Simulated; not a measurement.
`BN([SiH3])[SiH2]C` + `OC[SiH2]Br` → `BOC[SiH2]Br` + `C[SiH2]N[SiH3]`  (ligand exchange at a B–N bond)

Computed with an electronic-structure code on PBE0-D4/def2-TZVP structures; ΔE is electronic, products minus reactants. CCSD(T)/CBS is the MP2 limit (def2-TZVPP, def2-QZVPP) plus CCSD(T) − MP2 in def2-TZVPP, frozen cores. Functionals use def2-TZVPP. For Br outer-core shells are correlated without core-valence functions, which leaves a few kJ/mol of doubt a bond. Scalar relativity is left out up to krypton. Each species was taken in one conformer, which may not be the lowest.

Problem. Is it downhill or uphill in electronic energy at CCSD(T)/CBS, and by how much? (Best estimate.)

Solution. The program gave: Downhill: ΔE = -18.7 kJ/mol.

Problem. What do these levels give: r2SCAN-D4, PBE0-D4, PBE, MP2/def2-TZVPP, CCSD(T)/def2-TZVPP, MP2/CBS(def2)? (An estimate is asked.)

Solution. The program gave: r2SCAN-D4 -19.5, PBE0-D4 -16.2, PBE -18.1, MP2/def2-TZVPP -17.9, CCSD(T)/def2-TZVPP -19.2, MP2/CBS(def2) -17.4 kJ/mol.

Largest T1 diagnostic among the species: 0.012.

In def2-TZVPP, CCSD(T) changes the Hartree–Fock value by +13.0 kJ/mol (the triples alone add +2.0 kJ/mol) and MP2 changes it by +14.3 kJ/mol. The D4 term adds +4.3 kJ/mol with B3LYP and +2.1 kJ/mol with PBE0; it sums over pairs of atoms, weighted by their polarisabilities, and B3LYP, whose exchange is more repulsive, gets the larger term.

B3LYP here is the variant with VWN-RPA as its local correlation; programs differ in this.

Wall-clock times of runs on species here (9 to 15 atoms): PBE0-D4/def2-TZVPP single point (4 runs), 1.4 to 3 s each on 2 to 4 threads, plus one NVIDIA H100 GPU for one of the runs; PBE0-D4/def2-TZVP vibrational analysis (3 runs), 90 s to 1.8 min each on 2 to 4 threads, plus one NVIDIA H100 GPU for one of the runs. They ran on various AMD EPYC, Arm Neoverse and Intel Xeon processors (where recorded). Some hosts and some GPUs were shared with other jobs. The program was a development build.
